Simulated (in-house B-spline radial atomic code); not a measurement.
Inner levels of plutonium as electrons are removed. A shift is the extra binding of the orbital against the neutral atom ([Rn] 5f6 7s2). Computed with an all-electron radial atomic-structure program (B-spline basis): non-relativistic Hartree-Fock, average of the configuration, point nuclei.

This level leaves out relativity, spin-orbit splitting included, which matters for heavy ions.

```csv
ion,configuration,shift of 1s (eV),radius of 1s (bohr),Σ<r²> (bohr²)
Pu84+,[He] 2s2 2p6,8438.9,0.016071,0.033374
Pu85+,[He] 2s2 2p5,9001.98,0.016064,0.029385
Pu86+,[He] 2s2 2p4,9569.16,0.016056,0.025469
Pu87+,[He] 2s2 2p3,10140.4,0.016049,0.021625
Pu88+,[He] 2s2 2p2,10715.8,0.016041,0.017851
Pu89+,[He] 2s2 2p1,11295.2,0.016034,0.014145
Pu90+,[He] 2s2,11878.6,0.016026,0.010507
Pu91+,[He] 2s1,12378.2,0.016025,0.0055662
Pu92+,1s2,12880.3,0.016021,0.00068484
Pu93+,1s1,14474.5,0.015957,0.00033952
```

Cost: 11 timed runs behind this took 0.01 to 0.13 s of wall time each (median 0.02 s), on one thread (processor not recorded).
